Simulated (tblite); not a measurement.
Compound: C₆H₃ClF (doublet state).
Atom-mapped SMILES: `[F:1][c:2]1[cH:3][cH:4][cH:5][c:6][c:7]1[Cl:8]` (hydrogens: H9 on C3; H10 on C4; H11 on C5)

Structure used (GFN2-xTB), in Å, numbered top down from 1:
```
atom  x, y, z in Å
F1     1.869    1.724    0.267
C2     0.944    0.762    0.127
C3    -0.391    1.110    0.032
C4    -1.355    0.130   -0.112
C5    -0.983   -1.214   -0.164
C6     0.344   -1.498   -0.066
C7     1.343   -0.581    0.078
Cl8    3.013   -0.995    0.201
H9    -0.657    2.155    0.075
H10   -2.398    0.398   -0.186
H11   -1.724   -1.988   -0.277
```

The geometry is computed with GFN2-xTB (gas phase). This method treats the open shell by occupation alone, without spin polarisation.

Take the most abundant isotopes and a rigid rotor. 

(1) Give the principal moments of inertia and the rotational constants in cm⁻¹.

(2) What kind of rotor is it?

(3) What does the inertial defect say?

(4) Estimate the classical rotational partition function at 100 K, 200 K and 500 K.

Answers

(1) Ia = 165.30, Ib = 327.10, Ic = 492.40 u·Å²; 505379 MHz·u·Å²/I gives 3057, 1545 and 1026 MHz, that is A = 0.10198, B = 0.05154, C = 0.03424 cm⁻¹.

(2) An asymmetric top; Ray's κ = -0.489.

(3) Planar: Δ = Ic − Ia − Ib = 0.00 u·Å². For a rigid frame Δ = −2 Σ m c², so it vanishes when all atoms lie in the ab plane; here none is more than 0.01 Å from it.

(4) Point group Cs, symmetry number σ = 1; q = (√π/σ)·√((kT/h)³/(ABC)), k/h = 20836.6 MHz/K: 76600 at 100 K, 217000 at 200 K, 856000 at 500 K.

For this open shell read J as N, the rotation without spin; fine and hyperfine splittings come on top. Its GFN2-xTB frequencies are all real (lowest 134 cm⁻¹). No vibrational averaging or centrifugal distortion is included, and the geometry carries the error of its method.

The run took 0.31 s wall on one thread, Intel Xeon at 2.50 GHz (x86_64), on a shared host. That covers the optimisation of the geometry.
